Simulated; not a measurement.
The vanadium ion V2+, configuration [Ne] 3s1 3p6 3d4 (not the ground configuration). All-electron calculation, non-relativistic Kohn-Sham, PBE, spin-unpolarised, spherical densities, point nucleus. Program: a radial shooting solver on a logarithmic mesh with Libxc functionals.

Local quantities along the radius. ELF = 1/(1 + alpha^2) is the electron localisation function; alpha = (tau - tau_W)/tau_unif compares the Pauli kinetic energy density with that of the uniform gas; 4 pi r^2 rho is in e/bohr.

| r (bohr) | ELF | alpha | 4 pi r^2 rho |
|---|---|---|---|
| 0.00329 | 1.000 | 0.01457 | 0.9511 |
| 0.004283 | 1.000 | 0.01549 | 1.541 |
| 0.005622 | 1.000 | 0.01683 | 2.496 |
| 0.00738 | 1.000 | 0.01878 | 3.966 |
| 0.009609 | 1.000 | 0.02158 | 6.070 |
| 0.01261 | 0.999 | 0.02603 | 9.112 |
| 0.01656 | 0.999 | 0.03333 | 13.11 |
| 0.02156 | 0.998 | 0.04563 | 17.69 |
| 0.0283 | 0.995 | 0.06960 | 22.47 |
| 0.03714 | 0.986 | 0.1203 | 26.08 |
| 0.04836 | 0.948 | 0.2349 | 27.18 |
| 0.06348 | 0.781 | 0.5293 | 25.34 |
| 0.08332 | 0.428 | 1.157 | 22.05 |
| 0.1085 | 0.272 | 1.635 | 20.73 |
| 0.1424 | 0.427 | 1.158 | 23.60 |
| 0.1869 | 0.718 | 0.6275 | 28.32 |
| 0.2434 | 0.830 | 0.4531 | 28.58 |
| 0.3195 | 0.751 | 0.5753 | 21.46 |
| 0.4194 | 0.295 | 1.544 | 12.45 |
| 0.5461 | 0.166 | 2.245 | 9.211 |
| 0.7168 | 0.542 | 0.9183 | 10.83 |
| 0.9408 | 0.735 | 0.6007 | 10.85 |
| 1.235 | 0.654 | 0.7279 | 7.233 |
| 1.608 | 0.377 | 1.286 | 3.357 |
| 2.111 | 0.106 | 2.901 | 1.116 |
| 2.77 | 0.021 | 6.767 | 0.2902 |
| 3.607 | 0.004 | 16.70 | 0.05728 |
| 4.735 | 0.000 | 61.22 | 0.005999 |
| 6.215 | 0.000 | 411.4 | 0.0002592 |

On this mesh the ELF has minima near r = 0.11, 0.48 bohr, which separate the shells, and maxima near 0.24 (0.83), 0.94 (0.73).

Timing: the run behind this took 0.1 s of wall time on one thread of Arm Neoverse N1. The host was shared, so the time is rough.
